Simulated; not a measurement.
C6H20N2O2Si2W⁺, that is W(NH)2(OSiMe3)2 with one electron fewer: single points at one geometry.

```yaml
crystal:
  periodic: [false, false, false]
  atoms:
    - {symbol: W, position_ang: [1.287962, -0.296757, -0.656175]}
    - {symbol: N, position_ang: [1.463410, -1.069649, 0.936050]}
    - {symbol: H, position_ang: [2.015259, -1.594879, 1.619576]}
    - {symbol: N, position_ang: [2.772381, -0.469557, -1.600297]}
    - {symbol: H, position_ang: [3.719496, -0.716261, -1.888688]}
    - {symbol: O, position_ang: [0.945724, 1.552666, -0.361388]}
    - {symbol: Si, position_ang: [0.856256, 2.648336, 0.947165]}
    - {symbol: C, position_ang: [-0.376303, 1.958882, 2.194466]}
    - {symbol: C, position_ang: [0.282235, 4.288165, 0.224678]}
    - {symbol: C, position_ang: [2.580529, 2.776816, 1.695545]}
    - {symbol: H, position_ang: [-0.454871, 2.606169, 3.092433]}
    - {symbol: H, position_ang: [-0.055741, 0.947707, 2.520243]}
    - {symbol: H, position_ang: [-1.387627, 1.868679, 1.746485]}
    - {symbol: H, position_ang: [-0.712961, 4.181534, -0.253671]}
    - {symbol: H, position_ang: [0.202490, 5.065512, 1.012746]}
    - {symbol: H, position_ang: [0.993983, 4.649624, -0.545112]}
    - {symbol: H, position_ang: [2.911801, 1.784515, 2.066092]}
    - {symbol: H, position_ang: [3.314033, 3.121450, 0.938128]}
    - {symbol: H, position_ang: [2.604206, 3.487500, 2.547639]}
    - {symbol: O, position_ang: [-0.134285, -1.169207, -1.574311]}
    - {symbol: Si, position_ang: [-1.337675, -2.336242, -1.243123]}
    - {symbol: C, position_ang: [-2.334304, -1.725699, 0.235680]}
    - {symbol: C, position_ang: [-0.466047, -3.958300, -0.848705]}
    - {symbol: C, position_ang: [-2.393913, -2.464246, -2.794430]}
    - {symbol: H, position_ang: [-2.814622, -0.750140, 0.014707]}
    - {symbol: H, position_ang: [-1.668506, -1.590198, 1.113204]}
    - {symbol: H, position_ang: [-3.132500, -2.444085, 0.515901]}
    - {symbol: H, position_ang: [0.203571, -3.825648, 0.025873]}
    - {symbol: H, position_ang: [-1.191199, -4.763757, -0.610226]}
    - {symbol: H, position_ang: [0.152300, -4.292401, -1.706593]}
    - {symbol: H, position_ang: [-2.859471, -1.487211, -3.036961]}
    - {symbol: H, position_ang: [-1.779137, -2.774386, -3.663519]}
    - {symbol: H, position_ang: [-3.206474, -3.208934, -2.663414]}
basis:
  gaussian: {orbitals: def2-SVP, initial_orbitals: start.molden}
total_charge: 1
magnetization: {spin_polarized: true, initial_magnetization: 1}
hamiltonian: {xc: {name: LC-wPBE, parameters: {omega: 0.3/bohr}}}
scf: {omitted_lower_state_checks: [starts]}
output: {orbitals: {seedname: orbitals}}
```

The file start.molden holds the orbitals of an earlier run on this structure, at another level or in another basis.

```sh
$ dft run in.yaml --threads 2 --pin off --events-out ev --progress --plain --max-ram 32768MiB --backend cuda --devices 0, --max-vram 18GiB
```

It prints (some lines left out):

```
Functional definition: LC-wPBE
3437 factors; their error is unknown
898 factors; integrals over basis functions are off by at most 7.4e-6 eV
mean field evaluation 1: about -31172.4172 eV, gradient 2.0e1 eV
mean field evaluation 2: about -31173.1167 eV, gradient 1.0e0 eV
mean field evaluation 4: about -31172.9902 eV, gradient 4.5e-1 eV
mean field evaluation 8: about -31172.9916 eV, gradient 8.4e-5 eV
mean field evaluation 16: about -31172.9916 eV, gradient 1.1e-5 eV
mean field -31172.99157939 eV, -1145.5863107299 hartree, gradient 1.1e-5 eV, S^2 0.808788; 0 other end points of the search recorded, 0 dependent functions left out
reference -31172.99157941 eV, -1145.5863107309 hartree; 64, 63 occupied and 244, 245 virtual orbitals, 3437 factors
Total energy: -31172.99157941 eV, -1145.5863107309 hartree
Checks for a lower state left out: starts
```

Run time 11 s (2 threads of AMD EPYC 7R13 on a shared host and a share (18 GiB) of an NVIDIA H100 80GB HBM3), peak host memory 1.1 GiB.

The first input with `hamiltonian: {xc: {name: LC-wPBE, parameters: {omega: 0.1/bohr}}}` (abridged; 15 s):

```
Functional definition: LC-wPBE
mean field -31168.62464631 eV, -1145.4258288992 hartree, gradient 8.3e-6 eV, S^2 0.759301
Total energy: -31168.62464657 eV, -1145.4258289089 hartree
Checks for a lower state left out: starts
```

Geometry: PBE-D4/def2-SVP, that of the neutral singlet.

In the def2 sets W takes a core potential; there is no spin–orbit coupling.
